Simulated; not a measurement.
Reactions of CH6AlIn, SMILES `[AlH2][CH2][InH2]`.

Calculated with an electronic-structure code (gas phase, PBE0-D4/def2-TZVP geometries, no zero-point term in ΔE). CCSD(T)/CBS is the MP2 limit (def2-TZVPP, def2-QZVPP) plus CCSD(T) − MP2 in def2-TZVPP, frozen cores. This one scheme is used for every species. Functionals use def2-TZVPP. def2 core potentials past Kr. For As, In, Se outer-core shells are correlated without core-valence functions, which leaves a few kJ/mol of doubt a bond. Scalar relativity is left out up to krypton. One conformer a species, not always the lowest.

| reaction | ωB97M-V (kJ/mol) | B2PLYP (kJ/mol) | CCSD(T)/CBS(def2) (kJ/mol) |
| --- | --- | --- | --- |
| `[AlH2][CH2][InH2]` + H₂O → `[OH][InH2]` + `[CH3][AlH2]` | -39 | -44 | -33 |
| `[AlH2][CH2][InH2]` + `CCNC` → `CC[N](C)[InH2]` + `[CH3][AlH2]` | -14 | -16 | -20 |
| `[AlH2][CH2][InH2]` + `N[SiH2]O[SiH3]` → `[AlH2][NH][SiH2]O[SiH3]` + `[CH3][InH2]` | -85 | -87 | -82 |
| `[AlH2][CH2][InH2]` + `CC(C)(C)N` → `CC(C)(C)[NH][InH2]` + `[CH3][AlH2]` | -18 | -20 | -22 |
| `[AlH2][CH2][InH2]` + `C[S][AlH][OH]` → `C[S][AlH][O][InH2]` + `[CH3][AlH2]` | -52 | -57 | -53 |
| `[AlH2][CH2][InH2]` + `CC(F)=[Se]` → `F[C](=[Se])[InH2]` + `C[CH2][AlH2]` | 47 | 46 | 45 |
| `[AlH2][CH2][InH2]` + `NC([SiH3])[AsH2]` → `N[CH]([AsH2])[InH2]` + `[AlH2][CH2][SiH3]` | 13 | 12 | 11 |
| `[AlH2][CH2][InH2]` + `B[SiH2][SiH](C)N` → `C[SiH](N)[AlH2]` + `B[SiH2][CH2][InH2]` | 32 | 36 | 29 |
| `[AlH2][CH2][InH2]` + `N=CS` → `[AlH2]/[N]=C\S` + `[CH3][InH2]` | -70 | -77 | -66 |
| `[AlH2][CH2][InH2]` + `CNC` → `C[N](C)[InH2]` + `[CH3][AlH2]` | -16 | -20 | -20 |

Largest T1 diagnostic: 0.018, for `F[C](=[Se])[InH2]`.

Wall times of runs on species here (3 to 18 atoms): PBE0-D4/def2-TZVPP single point (26 runs), 0.2 to 6.5 s each on 2 to 8 threads, plus one NVIDIA H100 GPU for one of the runs; PBE0-D4/def2-TZVP vibrational analysis (20 runs), 0.8 s to 5.1 min each on 2 to 8 threads. They ran on various AMD EPYC, Arm Neoverse and Intel Xeon processors (where recorded). Some hosts and some GPUs were shared with other jobs. The program was a development build.
